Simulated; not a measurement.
Species: Hg2+. Configuration: [Xe] 4f14 5d10 (the NIST ground configuration). Calculated with a radial shooting solver on a logarithmic mesh with Libxc functionals: Dirac Kohn-Sham, PBEsol, spin-unpolarised, spherical densities, finite nucleus; Fermi nuclear charge, rms radius 5.4648 fm.

X-ray form factor f0, the Fourier transform of the density (f0(0) = 78):

| sin(theta)/lambda (1/angstrom) | f0 (electrons) |
|---|---|
| 0.05 | 77.238 |
| 0.1 | 75.093 |
| 0.15 | 71.922 |
| 0.2 | 68.164 |
| 0.25 | 64.208 |
| 0.3 | 60.328 |
| 0.4 | 53.334 |
| 0.5 | 47.546 |
| 0.6 | 42.763 |
| 0.8 | 35.141 |
| 1 | 29.108 |
| 1.25 | 23.314 |
| 1.5 | 19.318 |
| 2 | 14.957 |

Timing: the run behind this took 0.26 s of wall time on one thread (processor not recorded).
